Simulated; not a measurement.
Geometry optimisation, RKS B3LYP/6-31G.

The input (input.yaml):

```yaml
crystal:
  periodic: [false, false, false]
  atoms:
    - { symbol: C, position_ang: [-1.8493, 1.1995, 1.0171] }
    - { symbol: S, position_ang: [-0.1938, 1.7939, 0.7993] }
    - { symbol: Si, position_ang: [0.928, -0.0104, 1.0472] }
    - { symbol: Si, position_ang: [0.8103, -1.36, -0.8383] }
    - { symbol: "N", position_ang: [0.9362, -0.5515, -2.3309] }
    - { symbol: H, position_ang: [-2.5662, 2.121, 0.9121] }
    - { symbol: H, position_ang: [-2.1404, 0.5192, 0.2386] }
    - { symbol: H, position_ang: [-2.0063, 0.8154, 1.9862] }
    - { symbol: H, position_ang: [0.4791, -0.6851, 2.3276] }
    - { symbol: H, position_ang: [2.3864, 0.3849, 1.2543] }
    - { symbol: H, position_ang: [1.7252, -2.4632, -0.7951] }
    - { symbol: H, position_ang: [-0.6148, -1.9252, -0.8499] }
    - { symbol: H, position_ang: [1.93197, -0.1666, -2.4731] }
    - { symbol: H, position_ang: [0.81095, -1.23817, -3.04404] }
basis:
  gaussian: { orbitals: "6-31G" }
hamiltonian:
  xc: b3lyp
relax:
  f_tol: 0.015
  max_steps: 40
output:
  orbitals: {}
```

Run as:

```bash
$ dft run input.yaml --threads 1 --pin off --max-ram 2048MiB --backend cpu --events-out ev --progress --plain --runs-dir out
```

Task: Where does it end, and by what steps?

Result: The run ended unconverged. The force dipped under the threshold on the way, but the program's further checks kept it going. Limits of this set-up: no polarisation functions. After 39 steps the energy has fallen by 1.180 eV; H13 moved furthest, 1.69 Å.

```tsv
step	energy less start (eV)	largest force component (eV/Å)	accepted
0	0.0000	3.327	yes
2	-1.0123	1.154	yes
4	-1.0694	0.512	no
6	-1.1368	0.021	yes
8	-1.1386	0.154	yes
10	-1.1403	0.303	yes
12	-1.1438	0.148	yes
14	-1.1510	0.268	yes
16	-1.1550	0.193	yes
18	-1.1614	0.361	yes
20	-1.1668	0.222	yes
22	-1.1697	0.071	yes
24	-1.1709	0.117	yes
26	-1.1733	0.029	yes
28	-1.1763	0.178	yes
30	-1.1780	0.070	yes
32	-1.1789	0.037	yes
34	-1.1794	0.029	yes
36	-1.1796	0.017	yes
38	-1.1797	0.019	yes
39	-1.1798	0.022	yes
```

```xyz
14
Properties=species:S:1:pos:R:3
C -1.645 1.324 0.541
S 0.179 1.795 0.828
Si 1.088 -0.237 1.249
Si 0.907 -1.609 -0.692
N 0.402 -0.512 -1.986
H -2.165 2.264 0.352
H -1.725 0.669 -0.327
H -2.055 0.848 1.432
H 0.408 -0.847 2.447
H 2.510 0.077 1.612
H 2.231 -2.304 -0.927
H -0.112 -2.701 -0.486
H 0.493 0.490 -1.887
H 0.120 -0.823 -2.904
```

The run took 2.2 min on 1 thread of INTEL(R) XEON(R) PLATINUM 8581C CPU @ 2.30GHz (Emerald Rapids) (shared host), peak memory 0.21 GiB.
